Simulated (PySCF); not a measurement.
# [Ti(OH)2] (charge 0, multiplicity 3)

Level of theory: PySCF with B3LYP-D3(BJ)/def2-TZVP // r2SCAN-D4/def2-SVP.

The highest occupied spin orbital comes out as -4.57 eV, the dipole moment comes out as 0.74 D and the mean distance from the central atom to its bonded neighbours is 1.801 Å. The coordination number is 2 and the charge on the central atom (Mulliken) is 0.95 e. The charge on the central atom (meta-Löwdin) is 0.89 e and the spin population on the central atom (Mulliken) is 2.04. The total energy is -1001.2747 Ha and the cost comes out as around 2.0 core-minutes (rough).

```xyz
5

Ti    -0.4265     0.5023    -0.2619
O     -1.5923    -0.8531    -0.0470
H     -1.9901    -1.7227     0.0359
O      1.1974     1.2330    -0.5293
H      2.1369     1.3635    -0.6765
```
Charge 0, spin multiplicity 3.
